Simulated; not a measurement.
`Fc1cc(-c2sc(C(F)(F)F)cc2F)sc1-c1cc(F)c(-c2cc(F)c(C(F)(F)F)s2)s1`. Charge 0, multiplicity 1. Geometry PBE-D4/def2-SVP; atoms count from 1.

Cartesian coordinates in Å:
```
F -2.0546 0.3773 3.2402
C -1.9082 0.8149 1.9820
C -2.7512 1.7972 1.4238
C -2.4103 2.0912 0.1036
C -3.0369 3.0310 -0.7878
S -4.3980 4.0098 -0.2883
C -4.4875 4.7827 -1.8443
C -5.5710 5.7765 -2.1364
F -6.7677 5.1758 -2.3471
F -5.7416 6.6391 -1.1066
F -5.2734 6.4890 -3.2445
C -3.5214 4.3250 -2.7208
C -2.7100 3.3383 -2.1107
F -1.6929 2.7378 -2.7437
S -1.0352 1.1323 -0.4201
C -0.9110 0.3276 1.1299
C 0.0832 -0.6719 1.4073
C 0.2937 -1.3795 2.5928
C 1.3692 -2.2852 2.4781
F 1.7518 -3.0695 3.4953
C 2.0124 -2.3089 1.2369
C 3.1304 -3.1171 0.8246
C 3.7831 -4.1175 1.5472
C 4.8475 -4.6863 0.8067
F 5.6071 -5.6712 1.2897
C 5.0314 -4.1411 -0.4562
C 6.0160 -4.5531 -1.5016
F 5.6782 -5.7253 -2.0945
F 6.0921 -3.6166 -2.4804
F 7.2523 -4.7195 -0.9810
S 3.8577 -2.8947 -0.7536
S 1.2321 -1.1575 0.1729
H -3.5767 2.2670 1.9743
H -3.3970 4.6800 -3.7509
H -0.3015 -1.2488 3.5028
H 3.5076 -4.4291 2.5605
```

Single mean-field runs in def2-TZVP are fitted with def2-universal-jkfit.

Question: Estimate the Mulliken populations of the heavy atoms from the PBE0/def2-TZVP orbitals of the program.

Answer: 
```json
{"atom": "F1", "charge (e)": "-0.19"}
{"atom": "C2", "charge (e)": "0.29"}
{"atom": "C3", "charge (e)": "-0.25"}
{"atom": "C4", "charge (e)": "0.15"}
{"atom": "C5", "charge (e)": "-0.12"}
{"atom": "S6", "charge (e)": "0.06"}
{"atom": "C7", "charge (e)": "-0.05"}
{"atom": "C8", "charge (e)": "0.42"}
{"atom": "F9", "charge (e)": "-0.15"}
{"atom": "F10", "charge (e)": "-0.16"}
{"atom": "F11", "charge (e)": "-0.15"}
{"atom": "C12", "charge (e)": "-0.20"}
{"atom": "C13", "charge (e)": "0.24"}
{"atom": "F14", "charge (e)": "-0.18"}
{"atom": "S15", "charge (e)": "0.03"}
{"atom": "C16", "charge (e)": "-0.05"}
{"atom": "C17", "charge (e)": "0.11"}
{"atom": "C18", "charge (e)": "-0.33"}
{"atom": "C19", "charge (e)": "0.33"}
{"atom": "F20", "charge (e)": "-0.19"}
{"atom": "C21", "charge (e)": "0.02"}
{"atom": "C22", "charge (e)": "0.04"}
{"atom": "C23", "charge (e)": "-0.35"}
{"atom": "C24", "charge (e)": "0.29"}
{"atom": "F25", "charge (e)": "-0.17"}
{"atom": "C26", "charge (e)": "-0.13"}
{"atom": "C27", "charge (e)": "0.42"}
{"atom": "F28", "charge (e)": "-0.15"}
{"atom": "F29", "charge (e)": "-0.16"}
{"atom": "F30", "charge (e)": "-0.15"}
{"atom": "S31", "charge (e)": "0.06"}
{"atom": "S32", "charge (e)": "0.01"}
```
Mulliken values depend strongly on the basis.

Question: And the Mayer bond orders between heavy atoms (over 0.3)?

Answer: F1–C2 1.05 (1.34 Å); C2–C3 1.39 (1.41 Å); C2–C16 1.38 (1.40 Å); C3–C4 1.38 (1.39 Å); C4–C5 1.00 (1.44 Å); C4–S15 1.26 (1.76 Å); C5–S6 1.25 (1.75 Å); C5–C13 1.38 (1.40 Å); S6–C7 1.26 (1.74 Å); C7–C8 1.01 (1.50 Å); C7–C12 1.51 (1.38 Å); C8–F9 1.16 (1.36 Å); C8–F10 1.15 (1.35 Å); C8–F11 1.15 (1.35 Å); C12–C13 1.33 (1.42 Å); C13–F14 1.06 (1.34 Å); S15–C16 1.23 (1.75 Å); C16–C17 1.00 (1.44 Å); C17–C18 1.44 (1.40 Å); C17–S32 1.26 (1.75 Å); C18–C19 1.33 (1.41 Å); C19–F20 1.05 (1.34 Å); C19–C21 1.39 (1.40 Å); C21–C22 0.97 (1.44 Å); C21–S32 1.22 (1.75 Å); C22–C23 1.45 (1.40 Å); C22–S31 1.29 (1.75 Å); C23–C24 1.30 (1.42 Å); C24–F25 1.13 (1.33 Å); C24–C26 1.48 (1.39 Å); C26–C27 1.01 (1.49 Å); C26–S31 1.20 (1.74 Å); C27–F28 1.16 (1.36 Å); C27–F29 1.13 (1.36 Å); C27–F30 1.16 (1.35 Å).
